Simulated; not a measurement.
The numbers below are computed, except where a source is named.
The mean radii <r> (bohr) of the occupied orbitals of an atom or ion are listed with their occupations. Code: a radial shooting solver on a logarithmic mesh with Libxc functionals. Model: Dirac Kohn-Sham, PBE, spin-unpolarised, spherical densities, finite nucleus; Fermi nuclear charge, rms radius of each element as measured or else 0.836 A^(1/3) + 0.57 fm.

| orbital | occ. | <r> |
|---|---|---|
| 1s1/2 | 2 | 0.01481 |
| 2s1/2 | 2 | 0.06149 |
| 2p1/2 | 2 | 0.05011 |
| 2p3/2 | 4 | 0.05967 |
| 3s1/2 | 2 | 0.1599 |
| 3p1/2 | 2 | 0.1506 |
| 3p3/2 | 4 | 0.1679 |
| 3d3/2 | 4 | 0.1453 |
| 3d5/2 | 6 | 0.1505 |
| 4s1/2 | 2 | 0.3501 |
| 4p1/2 | 2 | 0.3495 |
| 4p3/2 | 4 | 0.3849 |
| 4d3/2 | 4 | 0.3850 |
| 4d5/2 | 6 | 0.3960 |
| 4f5/2 | 6 | 0.3944 |
| 4f7/2 | 8 | 0.4001 |
| 5s1/2 | 2 | 0.7509 |
| 5p1/2 | 2 | 0.7894 |
| 5p3/2 | 4 | 0.8719 |
| 5d3/2 | 4 | 1.017 |
| 5d5/2 | 6 | 1.049 |
| 6s1/2 | 2 | 1.768 |
| 6p1/2 | 2 | 2.056 |
| 6p3/2 | 4 | 2.353 |
| 7s1/2 | 1 | 5.523 |

Name the element and its charge. Open shells, if any, fill j = l - 1/2 first.

Answer. Z = 87, francium, charge 0: Fr in [Rn] 7s1. The 1s radius gives Z: for a bare nucleus <r> = (2 gamma + 1)/(2Z) with gamma = sqrt(1 - (Z/c)^2), 0.01463 bohr for Z = 87, and screening makes it slightly larger (0.01481 here). The occupations add up to 87, and the charge is Z minus that.

Run time: the calculation behind this took 0.24 s of wall time on one thread of Arm Neoverse N1. The host was shared with other jobs.
